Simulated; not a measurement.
Values are calculated unless marked as measured or tabulated.
Kinetic energies: the exact non-interacting value of the Kohn-Sham orbitals and orbital-free approximations, as 100 (|E| - |E exact|)/|E exact|, negative where the magnitude is too small. Species: Fr [Rn] 7s1; Rf2+ [Rn] 5f14 7s2; Hg [Hg]; Ge2+ [Ar] 3d10 4s2; Xe [Xe]. Code: a radial shooting solver on a logarithmic mesh with Libxc functionals. Model: non-relativistic Kohn-Sham, exchange-only LDA, spin-polarised, spherical densities, point nucleus. Every spin shell is full or empty, so the densities are truly spherical. Functionals are evaluated on that one density, not self-consistently.

| functional | Fr | Rf2+ | Hg | Ge2+ | Xe |
|---|---|---|---|---|---|
| exact (hartree) | 22461.2 | 34318.0 | 18395.9 | 2070.17 | 7223.66 |
| Thomas-Fermi | -4.48 | -4.23 | -4.62 | -6.19 | -5.19 |
| von Weizsacker | -65.61 | -67.62 | -64.62 | -51.75 | -59.52 |
| TF + vW | +29.91 | +28.15 | +30.76 | +42.07 | +35.29 |
| TF + vW/9 | -0.66 | -0.63 | -0.69 | -0.82 | -0.69 |
| TF + vW/5 | +2.40 | +2.25 | +2.45 | +3.46 | +2.91 |
| APBEK | +0.06 | +0.05 | +0.04 | +0.02 | +0.10 |
| revAPBEK | +0.19 | +0.17 | +0.17 | +0.25 | +0.27 |
| Perdew 92 | -0.65 | -0.63 | -0.68 | -0.81 | -0.68 |
| Thakkar | -0.79 | -0.84 | -0.79 | -0.53 | -0.62 |
| Pearson | -0.80 | -0.76 | -0.84 | -1.22 | -0.91 |
| LKT | +15.41 | +14.42 | +15.89 | +22.76 | +18.58 |
| PG1 | +12.00 | +11.21 | +12.38 | +18.00 | +14.57 |
| DePristo-Kress | -0.19 | -0.20 | -0.21 | -0.16 | -0.12 |
| Ernzerhof | -0.46 | -0.45 | -0.48 | -0.46 | -0.43 |

Cost: 5 timed runs behind this needed 0.2 to 0.46 s of wall time each (median 0.37 s), on one thread (processor not recorded).
